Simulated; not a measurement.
Values are calculated unless marked as measured or tabulated.
Er IV, configuration [Xe] 4f11. Code: a radial shooting solver on a logarithmic mesh with Libxc functionals. Model: Dirac Kohn-Sham, PBEsol, spin-unpolarised, spherical densities, finite nucleus; open shells are shared between the two j in proportion to 2j + 1; Fermi nuclear charge, rms radius 5.2516 fm.

Normalised radial functions P(r) = r R(r) (large component), r in bohr:

| r | 4d3/2 | 5p1/2 | 5p3/2 |
|---|---|---|---|
| 0.002967 | 0.0003 | 0.0145 | 0.0058 |
| 0.003926 | 0.0007 | 0.0208 | 0.0096 |
| 0.005153 | 0.0014 | 0.0298 | 0.0156 |
| 0.006818 | 0.0028 | 0.0433 | 0.0254 |
| 0.009021 | 0.0056 | 0.0626 | 0.0404 |
| 0.01194 | 0.0114 | 0.0895 | 0.0627 |
| 0.01567 | 0.0225 | 0.1235 | 0.0930 |
| 0.02073 | 0.0444 | 0.1653 | 0.1331 |
| 0.02743 | 0.0854 | 0.2076 | 0.1783 |
| 0.03629 | 0.1575 | 0.2357 | 0.2166 |
| 0.04764 | 0.2709 | 0.2262 | 0.2260 |
| 0.06303 | 0.4395 | 0.1505 | 0.1774 |
| 0.0834 | 0.6428 | -0.0045 | 0.0482 |
| 0.1103 | 0.8119 | -0.2026 | -0.1420 |
| 0.1448 | 0.8193 | -0.3337 | -0.2989 |
| 0.1916 | 0.5229 | -0.2685 | -0.2931 |
| 0.2536 | -0.1154 | 0.0406 | -0.0405 |
| 0.3355 | -0.8882 | 0.4060 | 0.3264 |
| 0.4439 | -1.4032 | 0.4858 | 0.4856 |
| 0.5827 | -1.4005 | 0.1258 | 0.2262 |
| 0.7709 | -0.9868 | -0.4816 | -0.3371 |
| 1.02 | -0.4954 | -0.9214 | -0.8244 |
| 1.35 | -0.1719 | -0.9566 | -0.9519 |
| 1.772 | -0.0404 | -0.6809 | -0.7389 |
| 2.344 | -0.0053 | -0.3304 | -0.3938 |
| 3.101 | -0.0003 | -0.1049 | -0.1393 |
| 4.104 | 0.0000 | -0.0195 | -0.0296 |

4d3/2: eigenvalue -202.88 eV, 1 radial node at r = 0.243 bohr, <r> = 0.576 bohr, 90 % of the charge inside 0.866 bohr. 5p1/2: eigenvalue -59.583 eV, 3 radial nodes at r = 0.0828, 0.246, 0.619 bohr, <r> = 1.37 bohr, 90 % of the charge inside 1.99 bohr. 5p3/2: eigenvalue -53.682 eV, 3 radial nodes at r = 0.0900, 0.262, 0.658 bohr, <r> = 1.46 bohr, 90 % of the charge inside 2.13 bohr.

The calculation behind this took 0.17 s on one thread (processor not recorded).
